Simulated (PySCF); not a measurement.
Ionisation energy of Pu+ by level of theory

Pu+ [Rn] 5f6 7s1 (8F) → Pu(2+) [Rn] 5f6 (7F), as a difference of total energies. Calculation: PySCF 2.14, in ANO-RCC-VTZP (9s8p6d4f2g1h, 120 functions); the spin-free X2C one-electron Hamiltonian (Gaussian nucleus). The calculations carry no spin-orbit coupling.

```json
{"method": "UHF", "ionisation energy (eV)": "10.725"}
{"method": "BP86", "ionisation energy (eV)": "12.111"}
{"method": "TPSSh", "ionisation energy (eV)": "11.624"}
```

The reference lies between the lowest fine-structure levels, while these numbers refer to the centres of the terms.

For comparison: 11.5 ± 0.4 eV (semi-empirical (NIST evaluation); NIST Atomic Spectra Database, ionization energies).
